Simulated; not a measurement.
Ideal-gas functions of CH2ClF3Si (`FC(F)(F)[SiH2]Cl`) at 800 K and 1 bar, from a frequency run at PBE0-D4/def2-TZVP.

Molar mass 134.56 g/mol, point group Cs (symmetry number 1), electronic degeneracy 1, moments of inertia 122.587, 371.32, 399.213 u Å². Harmonic wavenumbers (cm⁻¹, unscaled): 49, 106, 209, 254, 408, 495, 527, 578, 599, 691, 747, 839, 932, 1133, 1153, 1235, 2269, 2286.

Use S(trans) = R[1.5 ln M + 2.5 ln T − 1.1517]; rotational temperatures θ = 24.2544 K / I; S(rot) = R[ln(√π/σ · √(T³/θAθBθC)) + 1.5]; for each mode x = 1.438777 ν̃/T, S = R[x/(eˣ − 1) − ln(1 − e⁻ˣ)] and H = RT x/(eˣ − 1); 1 cm⁻¹ = 0.0119627 kJ/mol; R = 8.31446 J/(mol·K).

Q: By hand: the entropy, in J/(mol·K).

A: Translation 190.5. Rotation: θ = 0.1979, 0.0653, 0.0608 K, giving 130.3. Vibration, mode by mode: 28.51, 22.11, 16.50, 14.90, 11.07, 9.55, 9.06, 8.36, 8.09, 7.02, 6.46, 5.64, 4.93, 3.70, 3.60, 3.20, 0.72, 0.71, in all 164.1. Electronic 0.0. Sum 484.9 J/(mol·K).

Q: By hand: H − E and G − E in kJ/mol, counted from the electronic energy.

A: Zero-point energy ½ × 14510 × 0.0119627 = 86.8; thermal vibration 61.9; translation, rotation and pV give 4 RT = 26.6. H − E = 175.3 kJ/mol, and G − E = 175.3 − 800 × 484.9/1000 = -212.6 kJ/mol.

Vibration gives 34 % of the entropy, 50.6 J/(mol·K) of it from the modes under 150 cm⁻¹: soft modes count most, and the harmonic formula is weakest for them.

Wall times of runs on this molecule (8 atoms): PBE0-D4/def2-TZVP relaxation, 41 s; PBE0-D4/def2-TZVP vibrational analysis, 3.5 min. They ran on 4 threads of Arm Neoverse N1. The hosts were shared, so the times are rough. The program was a development build.
